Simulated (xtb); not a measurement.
C₃H₇BN₂, SMILES B1(NCC=C1)N. All values are semi-empirical tight-binding results from xtb (GFN2-xTB unless named), good for trends rather than for accurate numbers. Coordinates come from a GFN2-xTB optimisation. The structure was generated by enumeration, and PubChem lists no compound with its InChIKey, so it may never have been made. Other conformers were not sampled.

Q: Estimate the properties. (An estimate is asked for; the answer gives what the named calculation found.)

A: 
```json
{
 "point_group_as_xtb_finds_it": "Cs",
 "orbital_gap": "4.07 eV",
 "dipole_moment": "1.51 D",
 "zero_point_energy": "65.9 kcal/mol",
 "G − E(el) at 298.15 K (modified RRHO)": "47.7 kcal/mol",
 "static polarisability (D4 model)": "63.2 bohr³",
 "solvation energy, GFN2-xTB/ALPB(water)": "-3.5 kcal/mol",
 "solvation energy, GFN2-xTB/ALPB(octanol)": "-5.5 kcal/mol"
}
```

Computed IR lines (harmonic; lines under 4 % of the strongest left out, lines within 3 cm⁻¹ merged):
ν (cm⁻¹): 363 (s), 460 (w), 488 (s), 733 (m), 807 (w), 1073 (w), 1113 (w), 1204 (m), 1302 (w), 1320 (m), 1450 (s), 1473 (s), 1541 (vs), 1634 (m), 2837 (m), 2882 (m), 3069 (m), 3089 (m) (against the strongest line: vs over 80 %, s over 45 %, m over 15 %, w over 4 %, vw less)
